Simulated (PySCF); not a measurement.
Th⁷⁰⁺: ionisation energy

Th⁷⁰⁺ [Ar] 3d2 (3F) → Th⁷¹⁺ [Ar] 3d1 (2D), as a difference of total energies. Calculation: PySCF 2.14, in an uncontracted even-tempered set (16 s from 23 bohr⁻², ratio 2.5; 10 p from 30 bohr⁻², ratio 2.5; 7 d from 30 bohr⁻², ratio 2.5; 4 f from 100 bohr⁻², ratio 2.7; 3 g from 150 bohr⁻², ratio 2.7); no relativity, point nucleus. Correlated levels: outer shells: [Ne] frozen; virtual orbitals above 40 to 60 times the deepest correlated orbital energy dropped. The calculations carry no spin-orbit coupling.

| method | ionisation energy (eV) |
| --- | --- |
| UHF | 8371.7 |
| LDA | 8368.4 |
| PBE | 8370.3 |
| PBE0 | 8371.0 |
| r2SCAN | 8373.9 |
| BLYP | 8371.1 |
| TPSSh | 8370.3 |
| MP2 (outer shells) | 8370.0 |
| SCS-MP2 (outer shells) | 8370.0 |

Spin-orbit coupling is strong in these open shells (close to jj coupling). The scalar numbers leave it out and a first-order estimate fails, so it can dominate the gap to the real levels.

All relativistic terms are absent from these numbers, so their closeness to the reference says little about the methods.

For comparison: 8550 ± 60 eV (theoretical estimate listed by NIST; NIST Atomic Spectra Database, ionization energies).
